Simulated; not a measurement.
`BC1CO1` + `CN[SiH2]F` → `BN(C)[SiH2]F` + `C1CO1`  (ligand exchange at a B–C bond)

Calculated with an electronic-structure code (gas phase, PBE0-D4/def2-TZVP geometries, no zero-point term in ΔE). CCSD(T)/CBS is the MP2 limit (def2-TZVPP, def2-QZVPP) plus CCSD(T) − MP2 in def2-TZVPP, frozen cores. Functionals use def2-TZVPP. One conformer a species, not always the lowest.

Problem. Is it downhill or uphill in electronic energy at CCSD(T)/CBS, and by how much? (Best estimate.)

Solution. Computed: Downhill: ΔE = -29.8 kcal/mol.

Problem. What do these levels give: PBE-D4, r2SCAN-D4, B2PLYP, PBE0, HF/def2-TZVPP, CCSD/def2-TZVPP, CCSD(T)/def2-TZVPP, MP2/def2-QZVPP, SCS-MP2/def2-QZVPP, HF/CBS(def2), MP2/CBS(def2), CCSD/CBS(def2)? (Best estimate.)

Solution. Computed: PBE-D4 -28.5, r2SCAN-D4 -28.8, B2PLYP -29.4, PBE0 -28.4, HF/def2-TZVPP -28.8, CCSD/def2-TZVPP -30.0, CCSD(T)/def2-TZVPP -30.3, MP2/def2-QZVPP -30.1, SCS-MP2/def2-QZVPP -30.0, HF/CBS(def2) -28.8, MP2/CBS(def2) -29.9, CCSD/CBS(def2) -29.5 kcal/mol.

Largest T1 diagnostic among the species: 0.012.

In def2-TZVPP, CCSD(T) changes the Hartree–Fock value by −1.5 kcal/mol (the triples alone add −0.3 kcal/mol) and MP2 changes it by −1.6 kcal/mol. The D4 term adds −0.8 kcal/mol with B3LYP and −0.4 kcal/mol with PBE0; it sums over pairs of atoms, weighted by their polarisabilities, and B3LYP, whose exchange is more repulsive, gets the larger term.

B3LYP here is the variant with VWN-RPA as its local correlation; programs differ in this.

Wall-clock times of runs on species here (7 to 12 atoms): PBE-D4/def2-TZVPP single point (4 runs), 1 to 3.2 s each on 2 to 4 threads; PBE0-D4/def2-TZVP vibrational analysis (3 runs), 15 s to 3.2 min each on 2 threads. They ran on various AMD EPYC and Arm Neoverse processors (where recorded). Some hosts were shared with other jobs. The program was a development build.
